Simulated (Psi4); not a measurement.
Al₂Br₂Cl₄, singlet, geometry from GFN2-xTB (such geometries of metal compounds can be far from the true shape); B3LYP/6-311G** in Psi4.

Input for Psi4:
```
memory 2 GB

molecule {
0 1
  Al    1.71715213    0.00333849   -0.11548338
  Al   -1.68837501   -0.00361759    0.12500865
  Br   -0.02291585    1.78139618   -0.45752693
  Cl    2.08897660    0.00004350    1.87081272
  Cl    2.81622403    0.01114722   -1.80459514
  Br   -0.01360795   -1.78373263   -0.45021681
  Cl   -1.77749826    0.00983099    2.14378603
  Cl   -3.01360150   -0.01850979   -1.39326023
}

set basis 6-311g**

energy('b3lyp')
print_variables()
```

What the program printed (banner, timings and long lists left out):

```
   => Loading Basis Set <=

    Name: 6-311G**
    Role: ORBITAL
    Keyword: BASIS

         ---------------------------------------------------------
                                   SCF
               by Justin Turney, Rob Parrish, Andy Simmonett
                          and Daniel G. A. Smith
                              RKS Reference
         ---------------------------------------------------------

  ==> Geometry <==

    Molecular point group: c1
    Full point group: C1

    Geometry (in Angstrom), charge = 0, multiplicity = 1:

       Center              X                  Y                   Z               Mass
    ------------   -----------------  -----------------  -----------------  -----------------
         AL           1.711794828418     0.003634445893     0.006276829592    26.981538530000
         AL          -1.693732311582    -0.003321634107     0.246768859592    26.981538530000
         BR          -0.028273151582     1.781692135893    -0.335766720408    78.918337600000
         CL           2.083619298418     0.000339455893     1.992572929592    34.968852682000
         CL           2.810866728418     0.011443175893    -1.682834930408    34.968852682000
         BR          -0.018965251582    -1.783436674107    -0.328456600408    78.918337600000
         CL          -1.782855561582     0.010126945893     2.265546239592    34.968852682000
         CL          -3.018958801582    -0.018213834107    -1.271500020408    34.968852682000

  Running in c1 symmetry.

  Rotational constants: A =      0.01700  B =      0.01118  C =      0.01110 [cm^-1]
  Rotational constants: A =    509.51590  B =    335.25022  C =    332.77424 [MHz]
  Nuclear repulsion = 1823.005386322852701

  Charge       = 0
  Multiplicity = 1
  Electrons    = 164
  Nalpha       = 82
  Nbeta        = 82

  ==> Algorithm <==

  SCF Algorithm Type is DF.
  DIIS enabled.
  MOM disabled.
  Fractional occupation disabled.
  Guess Type is SAD.
  Energy threshold   = 1.00e-06
  Density threshold  = 1.00e-06
  Integral threshold = 1.00e-12

  ==> Primary Basis <==

  Basis Set: 6-311G**
    Blend: 6-311G**
    Number of shells: 108
    Number of basis functions: 244
    Number of Cartesian functions: 256
    Spherical Harmonics?: true
    Max angular momentum: 2

  ==> DFT Potential <==

   => LibXC <=

    Version 7.1.2
    S. Lehtola, C. Steigemann, M. J. T. Oliveira, and M. A. L. Marques,  SoftwareX 7, 1–5 (2018) (10.1016/j.softx.2017.11.002)

   => Composite Functional: B3LYP <=

    B3LYP Hyb-GGA Exchange-Correlation Functional

    P. J. Stephens, F. J. Devlin, C. F. Chabalowski, and M. J. Frisch,  J. Phys. Chem. 98, 11623 (1994) (10.1021/j100096a001)

    Deriv               =              1
    GGA                 =           TRUE
    Meta                =          FALSE

    Exchange Hybrid     =           TRUE
    MP2 Hybrid          =          FALSE

   => Exchange Functionals <=

    0.0800   Slater exchange
    0.7200         Becke 88

   => Exact (HF) Exchange <=

    0.2000               HF

   => Correlation Functionals <=

    0.1900   Vosko, Wilk & Nusair (VWN5_RPA)
    0.8100   Lee, Yang & Parr

   => LibXC Density Thresholds  <==

    XC_HYB_GGA_XC_B3LYP:  1.00E-15

   => Molecular Quadrature <=

    Radial Scheme          =       TREUTLER
    Pruning Scheme         =           NONE
    Nuclear Scheme         =       TREUTLER

    Blocking Scheme        =         OCTREE
    BS radius alpha        =              1
    Pruning alpha          =              1
    Radial Points          =             75
    Spherical Points       =            302
    Total Points           =         169433
    Total Blocks           =           1438
    Max Points             =            256
    Max Functions          =            168
    Weights Tolerance      =       1.00E-15

   => Loading Basis Set <=

    Name: (6-311G** AUX)
    Role: JKFIT
    Keyword: DF_BASIS_SCF

  ==> Integral Setup <==

  SCF_SUBTYPE=INCORE selected. In-core MEM_DF algorithm will be used.
  Using in-core AOs.

  ==> MemDFJK: Density-Fitted J/K Matrices <==

    J tasked:                   Yes
    K tasked:                   Yes
    wK tasked:                   No
    Algorithm:                 Core
    Schwarz Cutoff:           1E-12
    Mask sparsity (%):      26.0179
    Fitting Condition:        1E-10

   => Auxiliary Basis Set <=

  Basis Set: (6-311G** AUX)
    Blend: CC-PVTZ-JKFIT
    Number of shells: 324
    Number of basis functions: 1140
    Number of Cartesian functions: 1408
    Spherical Harmonics?: true
    Max angular momentum: 4

  Minimum eigenvalue in the overlap matrix is 5.6755541901E-03.
  Reciprocal condition number of the overlap matrix is 1.0207314462E-03.
    Using symmetric orthogonalization.

  ==> Pre-Iterations <==

  SCF Guess: Superposition of Atomic Densities via on-the-fly atomic UHF (no occupation information).

   -------------------------
    Irrep   Nso     Nmo
   -------------------------
     A        244     244
   -------------------------
    Total     244     244
   -------------------------

  ==> Iterations <==

                           Total Energy        Delta E     RMS |[F,P]|

   @DF-RKS iter SAD: -7471.56700149500739   -7.47157e+03   0.00000e+00
   @DF-RKS iter   1: -7473.51355632372361   -1.94655e+00   1.29256e-02 DIIS/ADIIS
   @DF-RKS iter   2: -7473.35956761015677    1.53989e-01   1.38714e-02 DIIS/ADIIS
   @DF-RKS iter   3: -7474.52338126673385   -1.16381e+00   5.19559e-04 DIIS/ADIIS
   @DF-RKS iter   4: -7474.52746670228680   -4.08544e-03   3.21863e-04 DIIS/ADIIS
   @DF-RKS iter   5: -7474.53039856926807   -2.93187e-03   3.93590e-05 DIIS
   @DF-RKS iter   6: -7474.53044160815534   -4.30389e-05   8.41073e-06 DIIS
   @DF-RKS iter   7: -7474.53044351651170   -1.90836e-06   2.96407e-06 DIIS
   @DF-RKS iter   8: -7474.53044375624449   -2.39733e-07   4.57222e-07 DIIS
  Energy and wave function converged.

  ==> Post-Iterations <==

   Electrons on quadrature grid:
      Ntotal   =  163.9999769338 ; deviation = -2.307e-05

    Orbital Energies [Eh]
    ---------------------

    Doubly Occupied:

[...]
      82A     -0.327300

    Virtual:

[...]
    Final Occupation by Irrep:
              A
    DOCC [    82 ]
    NA   [    82 ]
    NB   [    82 ]

  @DF-RKS Final Energy: -7474.53044375624449

   => Energetics <=

    Nuclear Repulsion Energy =           1823.0053863228527007
    One-Electron Energy =              -14020.5689894606202870
    Two-Electron Energy =                4991.2920897520807557
    DFT Exchange-Correlation Energy =    -268.2589303705583461
    Empirical Dispersion Energy =           0.0000000000000000
    VV10 Nonlocal Energy =                  0.0000000000000000
    Total Energy =                      -7474.5304437562444946

Computation Completed

Properties will be evaluated at   0.000000,   0.000000,   0.000000 [a0]

Properties computed using the SCF density matrix

 Multipole Moments:

 ------------------------------------------------------------------------------------
     Multipole            Electronic (a.u.)      Nuclear  (a.u.)        Total (a.u.)
 ------------------------------------------------------------------------------------

 L = 1.  Multiply by 2.5417464519 to convert [e a0] to [Debye]
 Dipole X            :         -0.3033303            0.2964733           -0.0068570
 Dipole Y            :         -0.0120917            0.0110272           -0.0010645
 Dipole Z            :         -4.2778195            4.1689427           -0.1088768
 Magnitude           :                                                    0.1090977

 ------------------------------------------------------------------------------------

  Variable Map:
  ----------------------------------------------------------------------------
[...]
  Array Variable Map:
  ----------------------------------------------------------------------------
[...]
[...]
```
